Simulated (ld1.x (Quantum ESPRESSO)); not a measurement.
# Building the PAW potential for lawrencium (Lr) (Wu–Cohen, scalar-relativistic).

ld1.x (Quantum ESPRESSO) 7.5 input, shortened:

```
&input
   title='Lr', zed=103., rel=1, dft='WC', iswitch=3,
   config='[Rn] 5f14 6d0 7s2 7p1'
 /
 &inputp
   pseudotype=3, lpaw=.true., tm=.true., lloc=-1, rcloc=1.60,
   nlcc=.true., new_core_ps=.true., rcore=0.65,
   which_augfun='BESSEL', rmatch_augfun=0.90
 /
8
7S  1  0   2.00   0.00  2.60  3.05  0.0
7S  1  0   0.00   0.05  2.60  3.05  0.0
7P  2  1   1.00   0.00  3.30  3.90  0.0
7P  2  1   0.00   3.85  3.30  3.90  0.0
6D  3  2   0.00   0.00  2.25  3.00  0.0
6D  3  2   0.00   2.50  2.25  3.00  0.0
5F  4  3  14.00   0.00  1.00  1.30  0.0
5F  4  3   0.00  -1.35  1.00  1.30  0.0
 &test
   configts(1)='5f14 6d0 7s2 7p1'
 /
```

All-electron outer shells of the reference configuration (Wu–Cohen, scalar-relativistic, ld1.x):

```tsv
shell	level (eV)	outermost node (bohr)	outermost maximum (bohr)
6s	-73.73	0.62	1.07
6p	-32.39	0.72	1.32
5f	-14.31	0.35	0.76
7s	-6.62	1.40	2.83
6d	-3.00	0.86	2.02
7p	-1.87	1.84	4.22
```

Does the generator finish with these settings?

Yes, a potential is produced and its reference levels are reproduced.

Does the potential have ghost states?

Ghost state, extra bound levels that the all-electron valence spectrum of the same l lacks: s at -742.8 eV (p not tested). A true bound ghost makes a file unfit for plane-wave use.

Is the overlap operator S = 1 + Σ q|β⟩⟨β| positive definite (Bessel basis up to 400 Ry)?

No: its lowest eigenvalue is -0.191, in the p channel, so the generalised eigenproblem breaks down once the basis is large enough.

Tests: 5f14 6d0 7s2 7p0; 5f14 6d0 7s1 7p0; 5f14 6d0 7s0 7p0; 5f13 6d0 7s0 7p0; 5f14 6d0 7s0 7p3; 5f14 6d0 7s2 7p0.5; 5f14 6d0 7s1 7p1. Which has the largest error in its energy relative to the reference configuration, and how large is it?

5f14 6d0 7s0 7p0, with +1171 meV (all-electron minus pseudo) on +40.41 eV.

Its overlap operator is not positive definite in a basis up to 400 Ry (lowest eigenvalue p -0.19), so the file is unfit for use: the generalised eigenproblem breaks down once the basis is large enough, and its test numbers describe a broken file.

Run time: the calculation behind this took 4.3 s on one thread (processor not recorded).
